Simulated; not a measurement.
Calculated with an electronic-structure code (gas phase, PBE0-D4/def2-TZVP geometries, no zero-point term in ΔE). CCSD(T)/CBS is the MP2 limit (def2-TZVPP, def2-QZVPP) plus CCSD(T) − MP2 in def2-TZVPP, frozen cores. Functionals use def2-TZVPP. def2 core potentials past Kr. For Sn outer-core shells are correlated without core-valence functions, which leaves a few kJ/mol of doubt a bond. Each species was taken in one conformer, which may not be the lowest.

`[SiH3]BO[SiH3]` + `C[S][Sn][OH]` → `C[S][Sn][O][SiH3]` + `OB[SiH3]`  (ligand exchange at the Si–O bond)

```tsv
level	ΔE (eV)
revPBE	-0.26
PBE0	-0.28
```

Task: What does CCSD(T)/CBS give? (Estimate.)

Result: The calculation gave: -0.28 eV. The listed levels differ from it by 0.02, 0.00 eV.

Largest T1 diagnostic among the species: 0.016.

At CCSD(T), def2-SVP lies −0.15 eV from the extrapolated value and def2-TZVPP −0.01 eV. Leaving LDA and LC-ωPBE aside and taking each functional with its dispersion term where it has one, the values, not all of them listed here, spread over 0.05 eV, from BHLYP-D4 to revPBE-D4.

CCSD(T)/CBS has its own doubt, a few kJ/mol and more with outer-core shells, so smaller differences from it don't rank the levels.

Wall times of runs on species here: PBE0-D4/def2-TZVP vibrational analysis (3 runs), 57 s to 3.1 min each. They ran on 2 to 4 threads of various Arm Neoverse and Intel Xeon processors. Shared hosts; development build.
